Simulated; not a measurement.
Values are calculated unless marked as measured or tabulated.
Problem. The meitnerium ion Mt22+ is in [Hg] 5f(5/2: 6, 7/2: 1). Level of theory: Dirac Kohn-Sham, relativistic LDA (MacDonald-Vosko exchange, VWN5 correlation), spin-unpolarised, spherical densities, finite nucleus; Fermi nuclear charge, rms radius of each element as measured or else 0.836 A^(1/3) + 0.57 fm (a radial shooting solver on a logarithmic mesh with Libxc functionals). Sub-shells are occupied by j as written (lower j first in brackets). One electron is removed from 5d5/2, 5f7/2, 6s1/2, 5f5/2 in turn, with full relaxation. Which removal costs least, and what does each cost?

Solution. 5f7/2 532.05 eV; 5f5/2 538.97 eV; 6s1/2 558.63 eV; 5d5/2 718.42 eV. The 5f7/2 electron leaves first.

Time and hardware: 5 timed runs behind this took 0.13 s of wall time each, on one thread (processor not recorded).
